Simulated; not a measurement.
`C[Si](C)(F)F`. Total charge 0; spin multiplicity 1.

Cartesian coordinates in Å:
```
C 0.825 1.363 -0.113
Si -0.436 0.066 -0.477
C -0.381 -1.431 0.599
F -1.888 0.720 -0.371
F -0.275 -0.391 -1.998
H 1.836 0.964 -0.223
H 0.715 1.737 0.908
H 0.715 2.207 -0.798
H 0.585 -1.934 0.516
H -1.160 -2.139 0.310
H -0.536 -1.162 1.647
```

Task: List the harmonic frequencies (cm⁻¹, unscaled) at PBE0-D4/def2-TZVP. (An estimate is asked.)

Result: The calculation gave: 132, 147, 191, 209, 249, 321, 324, 648, 698, 746, 790, 804, 830, 918, 954, 1287, 1289, 1439, 1442, 1449, 1453, 3055, 3056, 3140, 3142, 3144, 3144.

Task: Is this a minimum?

Result: Yes, all 27 modes are real.

Task: Give the ideal-gas thermochemistry at 298.15 K and 1 bar (rigid rotor, harmonic oscillator; point group C2v, symmetry number 2).

Result: Zero-point energy 209.4 kJ/mol; H(298) − E = 230.9 kJ/mol; entropy 337.9 J/(mol·K), of which translation 165.8, rotation 104.6, vibration 67.5; G(298) − E = 130.2 kJ/mol.

Wall times of runs on this molecule (11 atoms): PBE0-D4/def2-TZVP relaxation, 18 s; PBE0-D4/def2-TZVP vibrational analysis, 2 min. They ran on 4 threads of Arm Neoverse V2. The hosts were shared, so the times are rough. The program was a development build.
